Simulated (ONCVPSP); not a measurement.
Before and after: ONCV potential for Ra

Ra, optimised norm-conserving Vanderbilt (ONCV), made with ONCVPSP 4.0.1 (PBE, scalar-relativistic). Core [Xe] 4f14 5d10, reference 6s2 6p6 7s2. Waves: 6s+7s: rc 2.75 bohr, ncon 5, nbas 9, qcut 4.2 1/bohr, 2 projectors; 6p: rc 3.20 bohr, ncon 4, nbas 8, qcut 5.2 1/bohr, 2 projectors, debl 0.9 Ha; d scattering state at 0.35 Ha: rc 2.60 bohr, ncon 5, nbas 9, qcut 3.9 1/bohr, local. Local part: the d channel. Core correction: polynomial model core, fcfact 0.35.

In the d channel the program set the typed energies aside and used 0.050 Ha.

All-electron outer shells of the reference configuration (PBE, scalar-relativistic, ld1.x):

```tsv
shell	level (eV)	outermost node (bohr)	outermost maximum (bohr)
6s	-34.97	0.86	1.53
6p	-16.58	0.98	1.84
7s	-3.28	2.00	4.10
```

Change: s: qcut 2.8; p: qcut 3.4; d: qcut 2.6.

Cutoffs: the cutoffs (Ha) at which the residual kinetic energy of the hardest occupied pseudo-wave falls to 1 and 0.1 mHa per electron; they do not see the model core or the augmentation charge, which bear on the density cutoff. Errors are all-electron minus pseudo energies relative to the spin-unpolarised reference configuration.

**Question.** What does the change do?

**Answer.** The potential gets harder (6.9 Ha and 9.1 Ha → 15 Ha and 29 Ha); of the 4 tests that both files solve, the error grows in 2 and shrinks in 0 by more than 15 % and 0.3 meV (median size 2.6 → 3.7 meV); the range in which the s phases agree narrows (upper end 3.9 → 2.5); neither file shows a bound ghost.

```csv
quantity,base,changed
"cutoff, loose",6.9 Ha,15 Ha
"cutoff, tight",9.1 Ha,29 Ha
loose cutoff by channel,"s 6.9 Ha, p 4.8 Ha","s 15 Ha, p 3.6 Ha"
bound ghosts,none,none
GHOST(+) flags under 300 eV,none,none
"error for 6s2 6p6 7s1, meV [ΔE 5.45 eV]",-1.1,-1.3
"error for 6s2 6p6 7s0, meV [ΔE 15.59 eV]",-4.2,-6.0
"error for 6s2 6p6 7s1.5, meV [ΔE 2.17 eV]",-0.4,-0.4
"error for 6s1 6p6 7s2, meV [ΔE 39.95 eV]",-117,-226
s: phases at 2.80 bohr within 0.05 rad from the reference energy up to (Ha; the scan ends near 5),3.9,2.5
p: phases at 3.25 bohr within 0.05 rad from the reference energy up to (Ha; the scan ends near 5),2.9,2.5
d: phases at 2.63 bohr within 0.05 rad from the reference energy up to (Ha; the scan ends near 5),1.8,1.8
"rms error of d²Exc/dni dnj with the model core, mHa",1.05,1.67
```

Run times: of two timed runs behind this, the shorter took 4.4 s of wall time and the longer 4.8 s, on one thread (processor not recorded).
